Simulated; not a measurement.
All-electron atom: Fr80+ in [He] 2s2 2p3. All-electron calculation, scalar-relativistic Kohn-Sham, r2SCAN, spin-polarised, spherical densities, finite nucleus; open shells are filled with parallel spins first (spin-orbit coupling, left out, can overturn this in heavy ions); meta-GGA in the generalised Kohn-Sham scheme; Fermi nuclear charge, rms radius 5.6951 fm. Program: a radial shooting solver on a logarithmic mesh with Libxc functionals.

Unscreened Slater integrals over Kohn-Sham orbitals (eV). They are taken over the spin-up orbitals. Empty in this configuration: 3s.

integral    value
F0(2p,2p)  449.08
F2(2p,2p)  212.19
F0(2p,2s)  422.82
G1(2p,2s)  243.70
F0(2p,1s)  612.57
G1(2p,1s)  119.00
F0(2p,3s)  220.95
G1(2p,3s)  23.998
F0(2s,2s)  406.94
F0(2s,1s)  580.61
G0(2s,1s)  62.903
F0(2s,3s)  217.65
G0(2s,3s)  19.561
F0(1s,1s)  1763.1
F0(1s,3s)  259.65
G0(1s,3s)  15.190
F0(3s,3s)  169.48

Derived for the open shells (J is the average intra-shell exchange parameter used in DFT+U). 2p: J = F2/5 = 42.44 eV.

Time and hardware: the run behind this took 0.1 s of wall time on one thread (processor not recorded).
